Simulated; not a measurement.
Z-matrix (Å, degrees):
```
B
Al 1 2.5502
Al 1 2.5502 2 63.44
Al 1 2.5502 2 63.43 3 -72.00
Al 1 2.5503 2 116.58 4 107.99
Al 1 2.5503 2 63.44 4 143.99
Al 1 2.5504 2 116.57 4 35.98
Al 1 2.5504 2 63.43 4 -144.01
Al 1 2.5505 2 116.56 4 -108.01
Al 1 2.5505 3 116.57 5 -36.00
Al 1 2.5506 2 116.57 4 179.99
Al 1 2.5507 2 116.55 4 -36.02
Al 1 2.5509 2 63.43 4 -72.01
```
Charge -1, spin multiplicity 1.

Q: What is the computed total energy, charge on the central atom (Mulliken) and HOMO (CAM-B3LYP-D3(BJ)/def2-SVPD // B3LYP-D3(BJ)/def2-SVP)?

A: 
```
Item                                          Result
-------------------------------------  -------------
total energy                           -2933.2512 Ha
charge on the central atom (Mulliken)         0.39 e
HOMO                                        -2.93 eV
```
